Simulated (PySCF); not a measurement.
C$_{6}$H$_{7}$, charge +1, singlet, geometry from GFN2-xTB (a state made from the parent by changing its charge); PySCF with SCAN/STO-3G.

Here is a job for PySCF.
```python
from pyscf import gto, scf, dft

mol = gto.M(
    atom='''
C    -0.01515903   -1.21919119   -0.24620081
C     1.22176268   -0.94216196   -0.24474904
C     1.29338382    0.57718316   -0.19479890
C     0.24647538    1.28980862    0.18217952
C    -1.07919537    0.70105320    0.52124576
C    -1.31864262   -0.71740437   -0.14373502
H     2.13142724   -1.50738160   -0.28876970
H     2.26012098    0.96916819   -0.46559405
H     0.34344149    2.35908445    0.32018135
H    -1.89358271    1.33284049    0.16184182
H    -1.16426677    0.65055858    1.61181948
H    -1.81210227   -0.65192459   -1.11806823
H    -1.95678691   -1.28807024    0.53494007
''',
    basis='sto-3g',
    charge=1,
    verbose=4,
)

mf = dft.RKS(mol)
mf.xc = 'scan'
mf.kernel()
```

The log (banner, timings and long lists left out):

```
PySCF version 2.14.0

[INPUT] verbose = 4
[INPUT] num. atoms = 13
[INPUT] num. electrons = 42
[INPUT] charge = 1
[INPUT] spin (= nelec alpha-beta = 2S) = 0
[INPUT] symmetry False subgroup None
[INPUT] Mole.unit = angstrom
[INPUT] Symbol           X                Y                Z      unit          X                Y                Z       unit  Magmom
[INPUT]  1 C     -0.015159030000  -1.219191190000  -0.246200810000 AA   -0.028646415014  -2.303937442583  -0.465252102546 Bohr   0.0
[INPUT]  2 C      1.221762680000  -0.942161960000  -0.244749040000 AA    2.308796854415  -1.780428069383  -0.462508654850 Bohr   0.0
[INPUT]  3 C      1.293383820000   0.577183160000  -0.194798900000 AA    2.444141193744   1.090718096111  -0.368116570367 Bohr   0.0
[INPUT]  4 C      0.246475380000   1.289808620000   0.182179520000 AA    0.465770964648   2.437385044903   0.344269398305 Bohr   0.0
[INPUT]  5 C     -1.079195370000   0.701053200000   0.521245760000 AA   -2.039383684199   1.324798546750   0.985011729991 Bohr   0.0
[INPUT]  6 C     -1.318642620000  -0.717404370000  -0.143735020000 AA   -2.491873407979  -1.355697779866  -0.271619822309 Bohr   0.0
[INPUT]  7 H      2.131427240000  -1.507381600000  -0.288769700000 AA    4.027813738038  -2.848538389209  -0.545695646073 Bohr   0.0
[INPUT]  8 H      2.260120980000   0.969168190000  -0.465594050000 AA    4.271009660584   1.831462447740  -0.879845239727 Bohr   0.0
[INPUT]  9 H      0.343441490000   2.359084450000   0.320181350000 AA    0.649010355913   4.458023515220   0.605055061694 Bohr   0.0
[INPUT] 10 H     -1.893582710000   1.332840490000   0.161841820000 AA   -3.578352716112   2.518703493831   0.305836715301 Bohr   0.0
[INPUT] 11 H     -1.164266770000   0.650558580000   1.611819480000 AA   -2.200145331232   1.229377544186   3.045897379439 Bohr   0.0
[INPUT] 12 H     -1.812102270000  -0.651924590000  -1.118068230000 AA   -3.424377000003  -1.231958928969  -2.112842743277 Bohr   0.0
[INPUT] 13 H     -1.956786910000  -1.288070240000   0.534940070000 AA   -3.697791344034  -2.434099982803   1.010890225356 Bohr   0.0

nuclear repulsion = 212.087031367619
number of shells = 25
number of NR pGTOs = 111
number of NR cGTOs = 37
basis = sto-3g
ecp = {}

******** <class 'pyscf.dft.rks.RKS'> ********
method = RKS
initial guess = minao
damping factor = 0
level_shift factor = 0
DIIS = <class 'pyscf.scf.diis.CDIIS'>
diis_start_cycle = 1
diis_space = 8
diis_damp = 0
SCF conv_tol = 1e-09
SCF conv_tol_grad = None
SCF max_cycles = 50
direct_scf = True
direct_scf_tol = 1e-13
XC library pyscf.dft.libxc version 7.1.2
    S. Lehtola, C. Steigemann, M. J. T. Oliveira, and M. A. L. Marques,  SoftwareX 7, 1–5 (2018)
XC functionals = scan
    J. Sun, A. Ruzsinszky, and J. P. Perdew,  Phys. Rev. Lett. 115, 036402 (2015)
    J. Sun, A. Ruzsinszky, and J. P. Perdew,  Phys. Rev. Lett. 115, 036402 (2015)
radial grids:
    Treutler-Ahlrichs [JCP 102, 346 (1995); DOI:10.1063/1.469408] (M4) radial grids

becke partition: Becke, JCP 88, 2547 (1988); DOI:10.1063/1.454033
pruning grids: <function nwchem_prune>
grids dens level: 3
symmetrized grids: False
atomic radii adjust function: <function treutler_atomic_radii_adjust>
small_rho_cutoff = 0
Set gradient conv threshold to 3.16228e-05
Initial guess from minao.
tot grids = 153368
init E= -230.633159483456
  HOMO = -0.224551553052984  LUMO = -0.117804314363122  gap/eV = 2.90474
cycle= 1 E= -229.530033800853  delta_E=  1.1  |g|= 0.301  |ddm|= 4.88
  HOMO = -0.398334877535388  LUMO = -0.379725519819073  gap/eV = 0.50639
cycle= 2 E= -228.844010224958  delta_E= 0.686  |g|= 1.21  |ddm|=  2.7
  HOMO = -0.405968181045202  LUMO = -0.328282525464564  gap/eV = 2.11393
cycle= 3 E= -229.559058404559  delta_E= -0.715  |g|= 0.133  |ddm|= 2.54
  HOMO = -0.385951955933406  LUMO = -0.319185460584801  gap/eV = 1.81681
cycle= 4 E= -229.563278231404  delta_E= -0.00422  |g|= 0.0784  |ddm|= 0.274
  HOMO = -0.38612145691136  LUMO = -0.320809159384588  gap/eV = 1.77724
cycle= 5 E= -229.564451113072  delta_E= -0.00117  |g|= 0.0529  |ddm|= 0.156
  HOMO = -0.388792979252298  LUMO = -0.32107578235007  gap/eV = 1.84268
cycle= 6 E= -229.565340058038  delta_E= -0.000889  |g|= 0.00553  |ddm|= 0.069
  HOMO = -0.389403324452799  LUMO = -0.321703079269226  gap/eV = 1.84222
cycle= 7 E= -229.565350180104  delta_E= -1.01e-05  |g|= 0.000809  |ddm|= 0.00824
  HOMO = -0.389341989687552  LUMO = -0.321538876182058  gap/eV = 1.84502
cycle= 8 E= -229.565350406124  delta_E= -2.26e-07  |g|= 0.000388  |ddm|= 0.00182
  HOMO = -0.389332531481642  LUMO = -0.321546086467582  gap/eV = 1.84456
cycle= 9 E= -229.565350456525  delta_E= -5.04e-08  |g|= 7.84e-05  |ddm|= 0.000559
  HOMO = -0.389332906269318  LUMO = -0.321551347154611  gap/eV = 1.84443
cycle= 10 E= -229.565350458562  delta_E= -2.04e-09  |g|= 2.06e-05  |ddm|= 0.000131
  HOMO = -0.389333432853764  LUMO = -0.321551882749472  gap/eV = 1.84443
cycle= 11 E= -229.56535045868  delta_E= -1.18e-10  |g|= 5.66e-06  |ddm|= 2.61e-05
  HOMO = -0.389333211784678  LUMO = -0.321550547537258  gap/eV = 1.84446
Extra cycle  E= -229.56535045864  delta_E= 4.03e-11  |g|= 1.2e-05  |ddm|= 2.6e-05
converged SCF energy = -229.56535045864
```
